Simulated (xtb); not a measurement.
xtb input (GFN1-xTB):

```bash
xtb mol.xyz --gfn 1 --sp --chrg 0 --uhf 0
```
mol.xyz:
```
3

Se     0.02554170    -0.01119159     0.97920612
Br     0.80545441    -1.62795802    -0.51561601
Br    -0.83026635     1.63882986    -0.43561279
```

End of the output:

```
         :::::::::::::::::::::::::::::::::::::::::::::::::::::
         ::                     SUMMARY                     ::
         :::::::::::::::::::::::::::::::::::::::::::::::::::::
         :: total energy             -11.127492960515 Eh    ::
         :: gradient norm              0.020532206465 Eh/a0 ::
         :: HOMO-LUMO gap              2.377102674476 eV    ::
         ::.................................................::
         :: SCC energy               -11.133015777631 Eh    ::
         :: -> electrostatic           0.005683114120 Eh    ::
         :: repulsion energy           0.006790401368 Eh    ::
         :: dispersion energy         -0.001267584251 Eh    ::
         :: halogen bond corr.         0.000000000000 Eh    ::
         :: add. restraining           0.000000000000 Eh    ::
         :: total charge              -0.000000000000 e     ::
         :::::::::::::::::::::::::::::::::::::::::::::::::::::

           -------------------------------------------------
          |                Property Printout                |
           -------------------------------------------------

    * Orbital Energies and Occupations

         #    Occupation            Energy/Eh            Energy/eV
      -------------------------------------------------------------
         1        2.0000           -0.9166118             -24.9423
         2        2.0000           -0.7075611             -19.2537
         3        2.0000           -0.7043447             -19.1662
         4        2.0000           -0.5092296             -13.8568
         5        2.0000           -0.4952027             -13.4752
         6        2.0000           -0.4725703             -12.8593
         7        2.0000           -0.4412900             -12.0081
         8        2.0000           -0.4406671             -11.9912
         9        2.0000           -0.4360457             -11.8654
        10        2.0000           -0.3893086             -10.5936 (HOMO)
        11                         -0.3019517              -8.2165 (LUMO)
        12                         -0.2872894              -7.8175
        13                         -0.1069221              -2.9095
        14                         -0.1046279              -2.8471
        15                         -0.1025123              -2.7895
        16                         -0.0952717              -2.5925
        17                         -0.0913688              -2.4863
        18                         -0.0863234              -2.3490
        19                         -0.0820469              -2.2326
Note: The following floating-point exceptions are signalling: IEEE_DENORMAL
normal termination of xtb
        20                         -0.0815830              -2.2200
        21                         -0.0546749              -1.4878
       ...                                ...                  ...
        27                          0.4235405              11.5251
      -------------------------------------------------------------
                  HL-Gap            0.0873569 Eh            2.3771 eV
             Fermi-level           -0.3456302 Eh           -9.4051 eV

  Mulliken/CM5 charges         n(s)   n(p)   n(d)
     1Se    0.16126  0.14345   2.001  3.766  0.072
     2Br   -0.08063 -0.07173   1.974  5.073  0.034
     3Br   -0.08063 -0.07173   1.974  5.073  0.034

Wiberg/Mayer (AO) data.
largest (>0.10) Wiberg bond orders for each atom

 ---------------------------------------------------------------------------
     #   Z sym  total        # sym  WBO       # sym  WBO       # sym  WBO
 ---------------------------------------------------------------------------
     1  34 Se   2.256 --     2 Br   1.128     3 Br   1.128
     2  35 Br   1.225 --     1 Se   1.128
     3  35 Br   1.225 --     1 Se   1.128
 ---------------------------------------------------------------------------

Topologies differ in total number of bonds
Writing topology from bond orders to xtbtopo.mol

 dipole moment from electron density (au)
     X       Y       Z
   0.0208  -0.0091   0.7959  total (Debye):    2.024

           -------------------------------------------------
          | TOTAL ENERGY              -11.127492960515 Eh   |
          | GRADIENT NORM               0.020532206465 Eh/α |
          | HOMO-LUMO GAP               2.377102674476 eV   |
           -------------------------------------------------

------------------------------------------------------------------------
------------------------------------------------------------------------
 total:
 SCF:
```
